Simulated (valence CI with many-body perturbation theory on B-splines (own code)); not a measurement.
Values are calculated unless marked as measured or tabulated.
Sensitivity of CI+MBPT for Lr88+

Level of theory: relativistic CI+MBPT: five valence electrons over a frozen Dirac-Fock core [Ne], a basis of 6 s, 6 p, 5 d, 3 f, 1 g functions for each j, with the one-electron correlation potential Σ1, the two-electron term Σ2, the three-electron term Σ3, Breit, model QED; selected CI, second order for the rest, scaled by the run's own slope (own B-spline code, finite nucleus).

No measured spectrum was set against this ion. As an estimate, large intervals hold to a few tenths of a per cent, small ones and those within an open d or f shell to about a per cent. Among the levels kept, up to 860 cm⁻¹ of a level comes from second order outside the variational space, and about a tenth of that is noise between levels of different J, which matters for small intervals.

The reference run has the lowest level (3s^2 3p1/2^2 3p3/2) J=3/2 and an ionisation energy of 13276.4 eV. Its largest variational space holds 9999 state functions.

Levels are named by their leading jj configuration (3d3/2^4 stands for four electrons in 3d with j = 3/2), which in mixed levels can hold well under half, so a name can repeat and another be missing. Letters in brackets count levels of one name in rising energy.

Changed runs:
A. hole-hole ladder in Σ2 on → off
B. correlating orbitals by l 3 3 3 2 1 → 4 4 3 0 0
C. cutoff of virtual states (hartree) 21218 → 57600
D. start configuration 3s2 3p3 → 3s2 3p4 (bad on purpose)

Excitation energies of the reference run in cm⁻¹, and shifts in cm⁻¹:

| Level | Reference | A | B | C |
| --- | --- | --- | --- | --- |
| (3s^2 3p1/2^2 3d3/2) J=3/2 | 2854640 | -521 | +2650 | +41 |
| (3s^2 3p1/2^2 3d5/2) J=5/2 | 6028820 | -526 | +3084 | +45 |
| (3s^2 3p1/2 3p3/2^2) J=3/2 | 14908700 | -308 | -780 | +141 |
| (3s^2 3p1/2 3p3/2^2) J=5/2 | 15034700 | -257 | +1.8 | +140 |
| (3s^2 3p1/2 3p3/2^2) J=1/2 | 15232800 | -161 | +291 | +141 |
| (3s 3p1/2^2 3p3/2^2) J=5/2 | 17369900 | -195 | -768 | +117 |
| (3s^2 3p1/2 3p3/2 3d3/2) J=3/2 [a] | 17612800 | -490 | +678 | +155 |
| (3s^2 3p1/2 3p3/2 3d3/2) J=5/2 [a] | 17705500 | -769 | +1577 | +180 |
| (3s^2 3p1/2 3p3/2 3d3/2) J=1/2 [a] | 17712000 | -381 | +579 | +148 |
| (3s^2 3p1/2 3p3/2 3d3/2) J=1/2 [b] | 17777100 | -567 | +829 | +162 |
| (3s^2 3p1/2 3p3/2 3d3/2) J=3/2 [b] | 17797000 | -592 | +1180 | +164 |
| (3s^2 3p1/2 3p3/2 3d3/2) J=7/2 | 17841000 | -760 | +2705 | +181 |
| Ionisation energy (eV) | 13276.4 | -0.064 | -0.23 | +0.0051 |

Run D: It gave no result: the electrons of core and valence do not add up to the charge. The program said: "core and valence hold 16 electrons, the ion has 15".

Run times: 3 of the runs behind this took 11 to 14 s of wall time each, on one thread of Arm Neoverse V2. The hosts were shared with other jobs, which can slow a run.
